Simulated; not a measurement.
Results at the PBE0-D4/def2-TZVP geometry: LUMO energy (ωB97M-V/def2-TZVPP) -0.54 eV; LUMO energy (PBE0/def2-TZVPP) -2.58 eV; size of the dipole moment (B3LYP/def2-TZVPP) 0.02 D.

Each molecule was computed in one conformer, which needn't be the lowest.

(1) Which molecule gave them?
A. `[OH][Ti]([OH])([OH])[SH]`
B. `C[Se][Ti]([OH])([F])[F]`
C. `C[S][Ti]([S]C)([S]C)[S]C`
D. `C[N](C)[Ti]([CH3])([Cl])[O][SiH3]`

Answers

(1) C. The others give `C[Se][Ti]([OH])([F])[F]`: -0.13, -2.32, 1.34; `C[N](C)[Ti]([CH3])([Cl])[O][SiH3]`: 0.52, -1.71, 2.99; `[OH][Ti]([OH])([OH])[SH]`: 0.42, -1.77, 2.91.

B3LYP here is the variant with VWN-RPA as its local correlation; programs differ in this.

Wall time of a run on species here: PBE0-D4/def2-TZVP vibrational analysis, 2.9 min. It ran on 4 threads of Arm Neoverse V1. Shared host; development build.
